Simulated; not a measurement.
Reactions of C2H5ClSi (`[SiH3]C=CCl`).

Computed with an electronic-structure code on PBE0-D4/def2-TZVP structures; ΔE is electronic, products minus reactants. CCSD(T)/CBS is the MP2 limit (def2-TZVPP, def2-QZVPP) plus CCSD(T) − MP2 in def2-TZVPP, frozen cores. This one scheme is used for every species. Double bonds are as drawn, so ΔE can hold a change between cis and trans. DFT in def2-TZVPP. B3LYP here is the variant with VWN-RPA as its local correlation; programs differ in this. Each species was taken in one conformer, which may not be the lowest.

| reaction | B3LYP-D4 (kJ/mol) | PBE-D4 (kJ/mol) | MP2/CBS(def2) (kJ/mol) |
| --- | --- | --- | --- |
| `[SiH3]/C=C/Cl` + `[CH3][AlH][OH]` → `[CH3][AlH][O][SiH3]` + `C=CCl` | -104 | -86 | -101 |
| `[SiH3]/C=C/Cl` + H₂O → `O/C=C\Cl` + SiH₄ | 51 | 47 | 71 |
| `[SiH3]/C=C/Cl` + H–F → `F/C=C/Cl` + SiH₄ | 83 | 84 | 114 |
| `[SiH3]/C=C/Cl` + `O/[C]([AlH2])=C\Cl` → `O/C([SiH3])=C\Cl` + `[AlH2]/[CH]=C/Cl` | 0 | 0 | -1 |

Q: Give the CCSD(T)/CBS values in the same order. (An estimate is asked.)

A: the program gave: -102, 64, 100, 0 kJ/mol.

Largest T1 diagnostic: 0.013, for `O/[C]([AlH2])=C\Cl`.

Wall-clock times of runs on species here (2 to 11 atoms): PBE-D4/def2-TZVPP single point (12 runs), 0.2 to 4.4 s each; PBE0-D4/def2-TZVP vibrational analysis (10 runs), 0.8 s to 3.6 min each. They ran on 2 to 4 threads of various AMD EPYC, Arm Neoverse and Intel Xeon processors (where recorded). Some hosts were shared with other jobs. The program was a development build.
